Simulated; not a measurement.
`C/C=N\[SiH2]C`, relaxed with RKS PBE0-D4/def2-TZVP from a PBE-D4/def2-SVP geometry. The force threshold is 0.005 eV/Å; the program also tests the step.

Total charge 0; spin multiplicity 1.

Start:

```xyz
14

C     0.506   -2.301    0.026
C     0.256   -1.277    1.105
N    -0.237   -0.106    1.003
Si   -0.809    0.837   -0.370
C     0.091    2.492   -0.331
H     1.566   -2.635    0.053
H     0.266   -1.920   -0.985
H    -0.106   -3.208    0.225
H     0.549   -1.627    2.130
H    -2.284    1.032   -0.144
H    -0.634    0.214   -1.743
H    -0.312    3.174   -1.107
H     1.175    2.356   -0.522
H    -0.028    2.972    0.660
```

Problem. By how much does the energy fall, and how many steps does the optimiser take? (Estimate.)

Solution. The calculation gave: 6.86 kJ/mol, in 7 steps, 1 of them rejected.

Problem. Which bonds change most? (An estimate is asked.)

Solution. The program gave: N3–Si4 from 1.761 to 1.733 Å; Si4–C5 from 1.883 to 1.863 Å; Si4–H11 from 1.518 to 1.498 Å; C2–H9 from 1.122 to 1.102 Å.

Problem. Give the relaxed structure. (Best estimate.)

Solution. The calculation gave: 
```xyz
14

C     0.490   -2.271    0.017
C     0.252   -1.264    1.096
N    -0.228   -0.105    0.996
Si   -0.793    0.825   -0.352
C     0.093    2.464   -0.326
H     1.544   -2.569    0.015
H     0.218   -1.895   -0.969
H    -0.087   -3.177    0.229
H     0.541   -1.613    2.100
H    -2.254    1.006   -0.144
H    -0.606    0.193   -1.697
H    -0.283    3.117   -1.118
H     1.166    2.326   -0.481
H    -0.053    2.962    0.634
```

Wall-clock times of runs on this molecule (14 atoms): PBE0-D4/def2-SVP single point, 1.2 s; PBE0-D4/def2-TZVP relaxation, 33 s; PBE0-D4/def2-TZVP vibrational analysis, 3.8 min. They ran on 4 threads of Arm Neoverse V1. The hosts were shared with other jobs. The program was a development build.
